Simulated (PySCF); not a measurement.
# Bond energies at PBE/def2-SVP beside a composite method

PySCF, lowest determinants of a PBE0 search. The composite is CCSD(T) extrapolated to the basis-set limit from two correlation-consistent sets, with core-valence (CV) and scalar-relativistic (SR) terms as its label shows; it has no spin–orbit coupling and nothing beyond (T).

| species | state (unpaired electrons) | De PBE (eV) | De composite (eV) | composite | dissociates to |
| --- | --- | --- | --- | --- | --- |
| CsNa | singlet (closed shell) | 0.65 | 0.60 | CCSD(T)/CBS(DT) | Cs + Na |
| PO | doublet (π ↑) | 6.32 | 6.16 | CCSD(T)/CBS(TQ)+CV+SR | P + O |
| CdC | triplet (π ↑↑) | 1.25 | 0.82 | CCSD(T)/CBS(DT) | Cd + C |
| At2 | singlet (closed shell) | 1.92 | 1.81 | CCSD(T)/CBS(TQ) | At + At |
| BS | doublet (σ ↑) | 6.38 | 5.84 | CCSD(T)/CBS(TQ)+CV+SR | B + S |
| NaB | triplet (σ ↑, π ↑) | 1.08 | 0.78 | CCSD(T)/CBS(DT)+CV+SR | Na + B |
| GeF | doublet (π ↑) | 5.57 | 5.29 | CCSD(T)/CBS(DT) | Ge + F |
| SH⁺ | triplet (π ↑↑) | 3.81 | 3.73 | CCSD(T)/CBS(TQ)+CV+SR | H + S⁺ |

Q: Does PBE bind more or less than the composite, by how much on average, and where is the difference largest?

A: PBE/def2-SVP binds more on average, method and basis taken together: the mean signed difference is +0.24 eV and the mean absolute one 0.24 eV; it is largest for BS (+0.54 eV).

The molecules are drawn from runs that passed checks on state, spin purity and fit, so the hardest cases are missing and the errors look smaller than over all diatomics.

Correlated steps freeze the inner cores (2 to 24 orbitals); shallow outer-core shells are correlated. Closed-shell solutions of metal pairs were not tested for spin polarisation, which can lower them a little. These are scalar-relativistic numbers at best; spin–orbit coupling would shift them, the dissociation energy most. For an ion De counts to the pair picked by the measured ionisation energies or electron affinities, which need not be the lowest pair at this level. Where the molecule has an RHF reference, its open-shell atoms are computed with UHF. The CCSD T1 diagnostic is raised in CdC, a sign that a single reference may not be enough there. States were picked by a PBE0 search and need not be the measured ground states.
